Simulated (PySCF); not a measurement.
# Predicted spectroscopic data

- structure optimised with GFN2-xTB
- GIAO PBE0/pcSseg-1 shieldings
- program: PySCF 2.14.0 with density-fitted response routines
- gas phase, averaged over atoms made equivalent by symmetry, fast rotation or ring inversion, a single conformation, non-relativistic Hamiltonian

Scale: 1H (31.72 ppm) and 13C (186.93 ppm) vs TMS (reference shieldings calculated alike). Splittings of carbon signals by F and P are missing where no couplings were computed. Where no couplings were computed, multiplicities follow the n + 1 count of equivalent neighbours, and m marks all less simple cases (inequivalent or close neighbours, rings, F or P nearby). Shifts are as computed. Against solution values, carbons near 30 ppm lie about +3 ppm off and those near 130 ppm about +5 ppm. Of 1211 compounds with measured shifts, 218 miss one by over three times the rms of a fit or turn the order of signals round; such compounds aren't used in these exercises.

**1.** `C=CC(C=C)=N/N=C/C(F)(F)F`, C₇H₇F₃N₂. 1H NMR (400 MHz, computed): δ 6.68 (m, 1H), 6.57 (m, 1H), 6.43 (m, 1H), 6.23 (m, 1H), 6.03 (m, 1H), 6.01 (m, 1H), 5.91 (m, 1H). 13C{1H} NMR (computed): δ 135.6, 132.7, 130.7, 130.2, 127.5, 125.5, 113.7.

**2.** SMILES c1n(C)c2c(c1)cccc2, C₉H₉N. 1H NMR (400 MHz, computed): δ 7.99 (d, 1H), 7.53 (m, 1H), 7.46 (m, 1H), 7.46 (m, 1H), 6.92 (m, 1H), 6.71 (m, 1H), 3.90 (s, 3H). 13C{1H} NMR (computed): δ 140.2, 134.7, 132.5, 126.3, 126.2, 124.8, 112.5, 106.5, 34.5.

Cost: of two timed runs behind this (PBE0/pcSseg-1 NMR shielding; inputs of 19 atoms), the shorter took 28 s of wall time and the longer 2.7 min, on one thread (processor not recorded).
